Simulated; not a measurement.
Results at the PBE0-D4/def2-TZVP geometry: size of the dipole moment (ωB97M-V/def2-TZVPP) 4.30 D; HOMO energy (B3LYP/def2-TZVPP) -7.36 eV; LUMO energy (PBE/def2-TZVPP) -2.36 eV.

Each molecule was computed in one conformer, which needn't be the lowest.

Q: Which molecule gave them?
A. `C=C1COC1=N`
B. `N#CCC1CO1`
C. `FC1[SiH2][Se]1`
D. `FC1[SiH2]C1=S`

A: A. The others give `N#CCC1CO1`: 2.27, -8.27, -0.59; `FC1[SiH2][Se]1`: 2.07, -6.84, -1.66; `FC1[SiH2]C1=S`: 3.44, -5.99, -3.55.

B3LYP here is the variant with VWN-RPA as its local correlation; programs differ in this.

Wall times of runs on species here: PBE0-D4/def2-TZVP vibrational analysis (3 runs), 1.7 to 8.4 min each. They ran on 2 to 4 threads of AMD EPYC or AMD EPYC 7B13 (where recorded). Some shared hosts; development build.
